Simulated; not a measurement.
Consider the hydrogenolysis of a C–F bond: `C=C(F)[SiH](O)O` + H₂ → `C=C[SiH](O)O` + H–F.

Calculated with an electronic-structure code (gas phase, PBE0-D4/def2-TZVP geometries, no zero-point term in ΔE). CBS: MP2 limit from def2 TZ/QZ plus the TZ coupled-cluster correction, frozen cores. This one scheme is used for every species. Functionals use def2-TZVPP. HSE06 is defined as in plane-wave codes. One conformer a species, not always the lowest.

`C=C(F)[SiH](O)O`:

```xyz
11

C     0.351   -1.443    1.142
C     0.019   -0.931   -0.031
F     0.116   -1.715   -1.143
Si   -0.577    0.814   -0.392
O    -0.172    1.817    0.830
O     0.129    1.276   -1.797
H     0.692   -2.466    1.249
H     0.273   -0.823    2.026
H    -2.050    0.882   -0.473
H     0.759    2.009    0.956
H     0.460    0.581   -2.367
```

H₂:

Z-matrix (Å, degrees):
```
H
H 1 0.746
```

`C=C[SiH](O)O`:

```xyz
11

C     1.871   -0.127   -0.136
C     0.805   -0.459    0.590
Si   -0.934   -0.239    0.000
O    -0.795    0.476   -1.475
O    -1.828    0.645    1.061
H     2.885   -0.256    0.233
H     1.766    0.289   -1.133
H     0.967   -0.875    1.583
H    -1.690   -1.510   -0.097
H    -1.597    0.584   -1.988
H    -1.449    1.473    1.361
```

H–F:

```xyz
2

F     0.297    0.322   -0.141
H    -0.297   -0.322    0.141
```

```json
{"level": "PBE-D4", "ΔE (kJ/mol)": "-83.5", "difference from CCSD(T)/CBS": "21.8"}
{"level": "B97M-V", "ΔE (kJ/mol)": "-88.6", "difference from CCSD(T)/CBS": "16.7"}
{"level": "PBE", "ΔE (kJ/mol)": "-84.7", "difference from CCSD(T)/CBS": "20.6"}
{"level": "revPBE", "ΔE (kJ/mol)": "-86.2", "difference from CCSD(T)/CBS": "19.1"}
{"level": "r2SCAN", "ΔE (kJ/mol)": "-83.7", "difference from CCSD(T)/CBS": "21.6"}
{"level": "r2SCANh", "ΔE (kJ/mol)": "-88.0", "difference from CCSD(T)/CBS": "17.3"}
{"level": "HSE06", "ΔE (kJ/mol)": "-95.4", "difference from CCSD(T)/CBS": "9.9"}
{"level": "RPA@PBE/def2-TZVPP", "ΔE (kJ/mol)": "-96.3", "difference from CCSD(T)/CBS": "9.0"}
{"level": "HF/def2-SVP", "ΔE (kJ/mol)": "-102.7", "difference from CCSD(T)/CBS": "2.6"}
{"level": "MP2/def2-TZVPP", "ΔE (kJ/mol)": "-108.6", "difference from CCSD(T)/CBS": "-3.3"}
{"level": "CCSD/def2-TZVPP", "ΔE (kJ/mol)": "-106.0", "difference from CCSD(T)/CBS": "-0.7"}
{"level": "CCSD(T)/def2-TZVPP", "ΔE (kJ/mol)": "-102.6", "difference from CCSD(T)/CBS": "2.7"}
{"level": "HF/def2-QZVPP", "ΔE (kJ/mol)": "-105.8", "difference from CCSD(T)/CBS": "-0.5"}
{"level": "MP2/def2-QZVPP", "ΔE (kJ/mol)": "-110.2", "difference from CCSD(T)/CBS": "-4.9"}
{"level": "HF/CBS(def2)", "ΔE (kJ/mol)": "-105.8", "difference from CCSD(T)/CBS": "-0.5"}
{"level": "CCSD/CBS(def2)", "ΔE (kJ/mol)": "-108.7", "difference from CCSD(T)/CBS": "-3.4"}
{"level": "CCSD(T)/CBS", "ΔE (kJ/mol)": "-105.3", "difference from CCSD(T)/CBS": "0"}
```

Largest T1 diagnostic among the species: 0.012.

From PBE to PBE0 (25 % exact exchange), in def2-TZVPP and without D4, ΔE moves by −10.8 kJ/mol. Leaving LDA and LC-ωPBE aside and taking each functional with its dispersion term where it has one, the values, not all of them listed here, spread over 24.8 kJ/mol, from PBE-QIDH to BLYP-D4. LDA lies +4.9 kJ/mol from PBE without D4. At CCSD(T), def2-SVP lies +13.0 kJ/mol from the extrapolated value and def2-TZVPP +2.7 kJ/mol.

CCSD(T)/CBS has its own doubt, a few kJ/mol and more with outer-core shells, so smaller differences from it don't rank the levels.

Wall-clock times of runs on species here (2 to 11 atoms): CCSD(T)/def2-QZVPP single point (2 runs), 0.15 to 0.75 s each on 2 threads; PBE-D4/def2-TZVPP single point (4 runs), 0.1 to 4.5 s each on 2 to 4 threads; CCSD(T)/def2-SVP single point (4 runs), 0.1 to 7.5 s each on 2 to 4 threads; B97M-V/def2-TZVPP single point (4 runs), 0.15 to 8.5 s each on 2 to 4 threads; MP2/def2-QZVPP single point (2 runs), 20 to 42 s each on 4 threads; CCSD(T)/def2-TZVPP single point (4 runs), 0.1 s to 7.7 min each on 2 to 4 threads. They ran on Arm Neoverse N1 or Arm Neoverse V2 (where recorded). Some hosts were shared, and the program was a development build.
